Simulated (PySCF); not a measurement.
Species: C5H5F3.
SMILES with atom numbers: `[CH3:1][C:2]#[C:3][CH2:4][C:5]([F:6])([F:7])[F:8]` (hydrogens: H9, H10, H11 on C1; H12, H13 on C4)

Cartesian coordinates in Å at the GFN2-xTB, normal-mode sample at 300 K level; atoms count from 1:
```
atom  x, y, z in Å
C1     2.6743    0.3293    0.4208
C2     1.3070    0.1181    0.0773
C3     0.1854   -0.1767   -0.3601
C4    -1.2278   -0.2013   -0.5613
C5    -2.0883   -0.0733    0.7502
F6    -1.8074   -1.1649    1.4976
F7    -1.8865    1.0266    1.3719
F8    -3.3862   -0.1850    0.3513
H9     3.3605   -0.0353   -0.3719
H10    2.9133   -0.3744    1.2569
H11    2.8723    1.3771    0.7099
H12   -1.5995    0.5302   -1.3011
H13   -1.5778   -1.1880   -0.9200
```

Level of theory: TDDFT CAM-B3LYP/def2-SVPD, vertical, gas phase, core orbitals frozen in the response (PySCF). The geometry is no minimum: it is one classical normal-mode sample at 300 K about the GFN2-xTB minimum, 0.46 eV above it at that level.

Ground-to-excited transition dipoles (e·a0, same axes as the geometry; the sign carries no meaning), for the states with f of 0.002 or more among the lowest 5:

```
state  E (eV)      μx      μy      μz
   S1   5.674  -0.033   0.168  -0.045
   S2   6.183   0.123   0.145   0.081
   S3   6.411  -0.108   0.207   0.015
   S4   7.024  -0.197  -0.132  -0.008
   S5   7.117  -0.045  -0.064  -0.207
```

Q: What oscillator strength does each state have?

A: f = (2/3) ΔE |μ|² with ΔE in hartree (27.2114 eV).

```csv
state,|μ|² (au),|μ| (D),f
S1,0.031,0.45,0.004
S2,0.043,0.53,0.006
S3,0.055,0.59,0.009
S4,0.056,0.60,0.010
S5,0.049,0.56,0.009
```

Time: 39 s. Hardware: an Arm Neoverse V1 with one thread, no GPU, on a shared host.
